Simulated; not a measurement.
The actinium ion Ac23+, configuration [Kr] 4d10 4f14 5s2 5p4. Method: Dirac Kohn-Sham, BLYP, spin-unpolarised, spherical densities, finite nucleus; open shells fill j = l - 1/2 first; Fermi nuclear charge, rms radius 5.6697 fm; computed with a radial shooting solver on a logarithmic mesh with Libxc functionals.

Radial electron density D(r) = 4 pi r^2 rho(r):

```
   r/bohr * D(r) (the largest magnitude, 170, reaches the edge; | marks zero)
 0.000647 |  *
0.0007354 |   *
0.0008425 |    *
0.0009576 |     *
 0.001097 |      *
 0.001247 |       *
 0.001429 |         *
 0.001624 |           *
  0.00186 |             *
 0.002114 |               *
 0.002422 |                  *
 0.002753 |                    *
 0.003154 |                       *
 0.003585 |                          *
 0.004107 |                              *
 0.004668 |                                 *
 0.005348 |                                    *
 0.006078 |                                       *
 0.006963 |                                         *
 0.007914 |                                          *
 0.009067 |                                           *
  0.01031 |                                           *
  0.01181 |                                          *
  0.01342 |                                        *
  0.01537 |                                       *
  0.01747 |                                      *
  0.02002 |                                      *
  0.02275 |                                       *
  0.02607 |                                          *
  0.02963 |                                             *
  0.03394 |                                                  *
  0.03858 |                                                     *
   0.0442 |                                                      *
  0.05023 |                                                     *
  0.05755 |                                                 *
  0.06541 |                                             *
  0.07494 |                                           *
  0.08517 |                                           *
  0.09758 |                                               *
   0.1109 |                                                  *
   0.1271 |                                                    *
   0.1444 |                                                 *
   0.1654 |                                         *
    0.188 |                                   *
   0.2154 |                               *
   0.2448 |                                *
   0.2805 |                                   *
   0.3188 |                                   *
   0.3653 |                                *
   0.4151 |                         *
   0.4756 |                  *
   0.5406 |            *
   0.6193 |        *
   0.7039 |     *
   0.8064 |   *
   0.9166 | *
     1.05 |*
    1.193 *
    1.367 *
    1.554 *
     1.78 *
    2.024 *
```

D(r) has 4 maxima, at r = 0.00936, 0.0442, 0.124, 0.309 bohr, and minima at 0.0189, 0.0780, 0.222 bohr, inside which lie 2.06, 10.90, 30.32 electrons.

Run time: the calculation behind this needed 0.15 s on one thread (processor not recorded).
